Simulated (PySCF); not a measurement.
Al2(mu-OH)2(Br)4 (Al2Br4H2O2), SMILES [Br][Al]([OH])[Br].[Br][Al]([Br])[OH] (of the two monomers; the molecule is their bridged dimer), neutral, multiplicity 1. Atoms are numbered in the order given.

```xyz
10

Al     0.0000     0.0000     1.4184
Al     0.0000     0.0000    -1.4184
O      1.1845     0.0000     0.0000
H      2.1479     0.0000     0.0000
Br     0.0000    -1.9479     2.5609
Br     0.0000     1.9479     2.5609
O     -1.1845     0.0000     0.0000
H     -2.1479     0.0000     0.0000
Br     0.0000    -1.9479    -2.5609
Br     0.0000     1.9479    -2.5609
```
Charge 0, spin multiplicity 1.

Geometry optimised at B3LYP-D3(BJ)/def2-SVP. A frequency run showed that this geometry is not a minimum. The isomer is the one that the SMILES or the coordinates give; other isomers of the formula were not compared. One conformer was computed; it need not be the lowest.

Method: KT2/pcSseg-1 (PySCF).

GIAO shieldings, no solvent; atoms alike by connectivity are averaged. δ = σ(ref) − σ: ¹⁷O against H2O (σ = 330.4 ppm); ¹H against TMS (σ = 31.47 ppm), references at their B3LYP-D3(BJ)/def2-TZVP geometries, non-relativistic (without spin–orbit terms, shifts of atoms bonded to Cl or Br come out too high).

```tsv
nucleus	atoms	count	δ (ppm)
¹⁷O	O3, O7	2	74.3
¹H	H4, H8	2	3.01
```
